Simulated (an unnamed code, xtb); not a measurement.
**C3H5FOS2: which of two isomers lies lower**

Structure I: `O=[S@@]1CSC[C@@H]1F`, a singlet. Structure II: `O=CCSSCF`, a singlet. Both are isolated molecules in the gas phase, relaxed with PBE0-D3(BJ)/def2-SVP; the shapes shown needn't be the lowest conformers.

I (Å):

```xyz
12

C    -0.0292    1.1201    0.2167
C    -1.8074   -0.8833   -0.1298
C    -0.8617   -0.7724   -1.2956
F     0.3146   -1.4003   -1.0410
O     0.7742    1.1102   -2.3741
S    -0.4775    1.0405   -1.5636
S    -1.4043    0.4030    1.1287
H     0.0923    2.1742    0.5002
H     0.9228    0.5747    0.3134
H    -2.8463   -0.7397   -0.4590
H    -1.7128   -1.8847    0.3152
H    -1.2827   -1.1614   -2.2372
```

II (Å):

| atom | x (Å) | y (Å) | z (Å) |
| --- | --- | --- | --- |
| C | 1.5155 | -1.4296 | 2.4890 |
| C | 0.2928 | -0.8869 | 3.1899 |
| C | -2.0046 | 0.5155 | 0.7667 |
| F | -2.2583 | -0.7797 | 1.1007 |
| O | 1.5484 | -2.4947 | 1.9417 |
| S | 0.0572 | 0.8901 | 2.8959 |
| S | -0.2503 | 0.9246 | 0.8527 |
| H | 2.4062 | -0.7495 | 2.5249 |
| H | -0.5998 | -1.4628 | 2.9109 |
| H | 0.4497 | -0.9660 | 4.2814 |
| H | -2.5671 | 1.1795 | 1.4415 |
| H | -2.2984 | 0.6950 | -0.2822 |

Quicker runs give these differences E(II) − E(I): GFN2-xTB −31.4 kJ/mol; HF/STO-3G −353.0 kJ/mol (at GFN2-xTB geometries); r2SCAN-D4/def2-SVP −110.5 kJ/mol (at GFN2-xTB geometries).

Problem. Estimate E(II) − E(I) at the level CCSD(T)/def2-SVP + ΔMP2/def2-TZVPP.

Solution. Calculated at CCSD(T)/def2-SVP + ΔMP2/def2-TZVPP: E(II) − E(I) = −62.4 kJ/mol, so structure II lies lower.

The same difference at several levels:

| level | geometry | E(II) − E(I) (kJ/mol) | departure from the last row (kJ/mol) | job, with rough time for the two |
| --- | --- | --- | --- | --- |
| GFN2-xTB | GFN2-xTB | −31.4 | +31.1 | optimisation |
| HF/STO-3G | GFN2-xTB | −353.0 | −290.6 | single point, 0.38 s |
| r2SCAN-D4/def2-SVP | GFN2-xTB | −110.5 | −48.1 | single point, 3.5 s |
| PBE0-D3(BJ)/def2-SVP | PBE0-D3(BJ)/def2-SVP | −111.5 | −49.1 | optimisation, 52 s |
| HF/def2-SVP | PBE0-D3(BJ)/def2-SVP | −190.0 | −127.6 | part of the CCSD(T) run |
| MP2/def2-SVP | PBE0-D3(BJ)/def2-SVP | −133.6 | −71.2 | part of the CCSD(T) run |
| CCSD(T)/def2-SVP | PBE0-D3(BJ)/def2-SVP | −145.9 | −83.4 | single point |
| CCSD(T)/def2-SVP + ΔMP2/def2-TZVPP | PBE0-D3(BJ)/def2-SVP | −62.4 |  | single point, 49 s |

As drawn, II has 1 C=O, 1 S–S in place of 1 O=S, 2 C–S. Structure I has a 5-membered ring, II no ring.

The levels shown agree on the order. The largest departure from CCSD(T)/def2-SVP + ΔMP2/def2-TZVPP is that of HF/STO-3G, 290.6 kJ/mol. The last row adds to CCSD(T) the change of the MP2 difference between the two basis sets, here +83.4 kJ/mol, a large step that makes the value less sure.

With thermal terms from frequencies at re-optimised GFN2-xTB minima (ideal gas, soft modes damped towards free rotors, one conformer each, 298.15 K, 1 atm): on the last row, ΔE + ΔZPE = −68.0, ΔH = −63.7, ΔG = −75.8 kJ/mol.

The correlated steps freeze 15 core orbitals. Mirror images aren't counted in ΔG. Programs: unnamed code, xtb 6.7.1; the last row on 4 threads of Arm Neoverse V1 on a shared host.
